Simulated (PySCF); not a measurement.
BrHg (SMILES [Br][Hg+]), charge +1, singlet, at a GFN2-xTB geometry (such geometries of metal compounds can be far from the true shape) (core potentials on Hg).

The PySCF input:
```python
from pyscf import gto, scf, dft, solvent

mol = gto.M(
    atom='''
Hg   -0.00000000   -0.00000000   -0.70930791
Br    0.00000000    0.00000000    1.62127522
''',
    basis='def2-svpd',
    ecp={'Hg': 'def2-svpd'},
    charge=1,
    verbose=4,
)

mf = dft.RKS(mol)
mf.xc = 'm062x'
mf = mf.PCM()
mf.with_solvent.method = 'IEF-PCM'
mf.with_solvent.eps = 1.8819
mf.kernel()
```

Predict the nuclear repulsion energy from M062X/def2-SVPD, IEF-PCM(n-hexane) run with PySCF.

158.9405 Eh

Give the number of basis functions at the level M062X/def2-SVPD, IEF-PCM(n-hexane).

76

Estimate the HOMO energy that M062X/def2-SVPD, IEF-PCM(n-hexane) returns for this input.

-12.86 eV

What Mulliken (on the basis functions themselves) charges in atom order does M062X/def2-SVPD, IEF-PCM(n-hexane) give?

Hg1 1.19, Br2 -0.19
